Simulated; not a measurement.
Q: Ts, configuration [Rn] 5f14 6d10 7s1.5 7p5 6f0.5 (fractional occupations, a model configuration). Method: Dirac Kohn-Sham, PBEsol, spin-unpolarised, spherical densities, finite nucleus; open shells are shared between the two j in proportion to 2j + 1; Fermi nuclear charge, rms radius 6.13 fm (estimated from 0.836 A^(1/3) + 0.57 fm); computed with a radial shooting solver on a logarithmic mesh with Libxc functionals. Some entries of the table are withheld. Estimate them.

| orbital | occ. | eigenvalue (eV) | <r^2> (bohr^2) | r(max) (bohr) |
|---|---|---|---|---|
| 1s1/2 | 2 | -216138.8 | 0.0001198 | 0.004637 |
| 2s1/2 | 2 | -44931.37 | 0.001684 | 0.03165 |
| 2p1/2 | 2 | -44026.85 | 0.001051 | 0.01978 |
| 2p3/2 | 4 | -30008.19 | 0.002198 | 0.03280 |
| 3s1/2 | 2 | -12178.11 | 0.01128 | 0.09201 |
| 3p1/2 | 2 | -11685.70 | 0.009710 | 0.08295 |
| 3p3/2 | 4 | -8269.383 | 0.01569 | 0.1080 |
| 3d3/2 | 4 | -7448.721 | 0.01142 | 0.08127 |
| 3d5/2 | 6 | -6901.066 | 0.01291 | 0.08721 |
| 4s1/2 | 2 | -3569.314 | 0.05072 | 0.2043 |
| 4p1/2 | 2 | -3316.486 | 0.04866 | 0.1979 |
| 4p3/2 | 4 | -2328.423 | 0.07239 | 0.2433 |
| 4d3/2 | 4 | -1925.039 | 0.06812 | 0.2292 |
| 4d5/2 | 6 | -1774.045 | 0.07467 | 0.2405 |
| 4f5/2 | 6 | -1246.542 | 0.06291 | 0.1952 |
| 4f7/2 | 8 | -1201.465 | 0.06574 | 0.1999 |
| 5s1/2 | 2 | -979.1414 | 0.1930 | 0.4047 |
| 5p1/2 | 2 | -861.5616 | 0.1976 | 0.4061 |
| 5p3/2 | 4 | -568.8710 | 0.2888 | 0.4897 |
| 5d3/2 | 4 | -395.0758 | 0.3190 | 0.5023 |
| 5d5/2 | 6 | -355.1281 | 0.3494 | 0.5247 |
| 6s1/2 | 2 | -207.6596 | 0.7573 | (1) |
| 6p1/2 | 2 | -162.0192 | (2) | 0.8166 |
| 5f5/2 | 6 | (3) | 0.4437 | 0.5516 |
| 5f7/2 | 8 | (4) | 0.4646 | 0.5632 |
| 6p3/2 | 4 | -93.5338 | (5) | 1.003 |
| 6d3/2 | 4 | -38.5322 | 1.926 | 1.148 |
| 6d5/2 | 6 | -32.2218 | 2.190 | 1.212 |
| 7s1/2 | 1.5 | -28.0205 | 3.902 | 1.679 |
| 7p1/2 | 1.66667 | (6) | 5.272 | (7) |
| 7p3/2 | 3.33333 | (8) | 9.904 | (9) |
| 6f5/2 | 0.214286 | (10) | 785.8 | 27.19 |
| 6f7/2 | 0.285714 | (11) | 785.8 | 27.19 |

A: 
(1) 6s1/2 r(max) (bohr): 0.7867
(2) 6p1/2 <r^2> (bohr^2): 0.8395
(3) 5f5/2 eigenvalue (eV): -147.0230
(4) 5f7/2 eigenvalue (eV): -137.8704
(5) 6p3/2 <r^2> (bohr^2): 1.303
(6) 7p1/2 eigenvalue (eV): -16.3633
(7) 7p1/2 r(max) (bohr): 1.877
(8) 7p3/2 eigenvalue (eV): -7.9742
(9) 7p3/2 r(max) (bohr): 2.506
(10) 6f5/2 eigenvalue (eV): -0.2776
(11) 6f7/2 eigenvalue (eV): -0.2776

Time and hardware: the run behind this took 0.81 s (wall time) on one thread (processor not recorded).
